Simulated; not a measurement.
Species: the bohrium ion Bh+. Configuration: [Rn] 5f14 6d4 7s1.75 7d0.25 (fractional occupations, a model configuration).

Calculated with a radial shooting solver on a logarithmic mesh with Libxc functionals: scalar-relativistic Kohn-Sham, LDA (Slater exchange, Perdew-Wang correlation), spin-polarised, spherical densities, finite nucleus; open shells are filled with parallel spins first (spin-orbit coupling, left out, can overturn this in heavy ions); Fermi nuclear charge, rms radius 5.97 fm (estimated from 0.836 A^(1/3) + 0.57 fm).

Energy parts (hartree):
part                        energy
total                  -41459.8787
kinetic                 52854.4747
electron-nucleus      -108669.2076
Hartree                 14960.4537
exchange-correlation     -605.5995

Orbitals (lengths in bohr, moments of r in powers of bohr; r(max) is where P^2 peaks; r(90%) holds 90 % of the orbital's charge):
| orbital | occ. | eigenvalue (hartree) | <r> | <r^4> | r(90%) | r(max) |
|---|---|---|---|---|---|---|
| 1s up | 1 | -6238.313 | 0.01070 | 8.325e-08 | 0.0202 | 0.005946 |
| 1s down | 1 | -6238.313 | 0.01070 | 8.325e-08 | 0.0202 | 0.005946 |
| 2s up | 1 | -1242.271 | 0.04486 | 0.00001046 | 0.0707 | 0.03750 |
| 2s down | 1 | -1242.268 | 0.04486 | 0.00001046 | 0.0707 | 0.03750 |
| 2p up | 3 | -963.4353 | 0.04412 | 0.00001161 | 0.0725 | 0.03390 |
| 2p down | 3 | -963.4320 | 0.04412 | 0.00001161 | 0.0725 | 0.03390 |
| 3s up | 1 | -328.6881 | 0.1166 | 0.0003698 | 0.172 | 0.1077 |
| 3s down | 1 | -328.6865 | 0.1166 | 0.0003698 | 0.172 | 0.1077 |
| 3p up | 3 | -253.7365 | 0.1247 | 0.0005124 | 0.187 | 0.1147 |
| 3p down | 3 | -253.7348 | 0.1247 | 0.0005124 | 0.187 | 0.1147 |
| 3d up | 5 | -203.5630 | 0.1146 | 0.0004076 | 0.177 | 0.09467 |
| 3d down | 5 | -203.5604 | 0.1146 | 0.0004076 | 0.177 | 0.09467 |
| 4s up | 1 | -91.44910 | 0.2491 | 0.006990 | 0.356 | 0.2387 |
| 4s down | 1 | -91.44600 | 0.2491 | 0.006989 | 0.356 | 0.2387 |
| 4p up | 3 | -67.13769 | 0.2759 | 0.01079 | 0.397 | 0.2633 |
| 4p down | 3 | -67.13464 | 0.2759 | 0.01079 | 0.397 | 0.2633 |
| 4d up | 5 | -48.03450 | 0.2848 | 0.01314 | 0.419 | 0.2659 |
| 4d down | 5 | -48.03102 | 0.2848 | 0.01314 | 0.419 | 0.2659 |
| 4f up | 7 | -29.60393 | 0.2721 | 0.01241 | 0.415 | 0.2249 |
| 4f down | 7 | -29.60067 | 0.2720 | 0.01240 | 0.415 | 0.2249 |
| 5s up | 1 | -22.73858 | 0.4962 | 0.1054 | 0.698 | 0.4787 |
| 5s down | 1 | -22.73188 | 0.4962 | 0.1054 | 0.698 | 0.4787 |
| 5p up | 3 | -14.73818 | 0.5695 | 0.1873 | 0.807 | 0.5429 |
| 5p down | 3 | -14.73182 | 0.5694 | 0.1872 | 0.807 | 0.5429 |
| 5d up | 5 | -7.94683 | 0.6492 | 0.3386 | 0.939 | 0.6002 |
| 5d down | 5 | -7.93952 | 0.6489 | 0.3373 | 0.938 | 0.6002 |
| 5f up | 7 | -1.73452 | 0.8324 | 1.219 | 1.28 | 0.6866 |
| 5f down | 7 | -1.71664 | 0.8270 | 1.170 | 1.27 | 0.6860 |
| 6s up | 1 | -4.00321 | 1.053 | 2.175 | 1.49 | 0.9754 |
| 6s down | 1 | -3.96874 | 1.049 | 2.130 | 1.48 | 0.9733 |
| 6p up | 3 | -2.03242 | 1.329 | 5.814 | 1.91 | 1.190 |
| 6p down | 3 | -1.97082 | 1.319 | 5.653 | 1.89 | 1.183 |
| 6d up | 4 | -0.55854 | 2.015 | 37.59 | 3.05 | 1.635 |
| 6d down | 0 | -0.47751 | 2.053 | 43.28 | 3.15 | 1.622 |
| 7s up | 1 | -0.62022 | 2.631 | 88.63 | 3.78 | 2.329 |
| 7s down | 0.75 | -0.55075 | 2.715 | 103.2 | 3.93 | 2.365 |
| 7d up | 0.25 | -0.11160 | 7.175 | 5126 | 10.5 | 6.288 |
| 7d down | 0 | -0.10156 | 7.609 | 6470 | 11.2 | 6.684 |

The highest occupied level is 7d up at -3.037 eV. The configuration is held as typed, so some empty levels lie below it. The electron density at the nucleus is 2.554e+07 e/bohr^3 (large components only). The spin density at the nucleus is 232.2 e/bohr^3 (1s 0.0, 2s -4.8, 3s 1.5, 4s 1.9, 5s 0.1, 6s -99.1, 7s 332.5). The density falls to 0.001 e/bohr^3 at r = 4.34 bohr. Spin moment in Bohr magnetons: 4.5.

Run on one thread of a shared host, so times are rough (Arm Neoverse V2): 0.38 s of CPU time, 0.38 s wall, 16 iterations on 2398 mesh points.
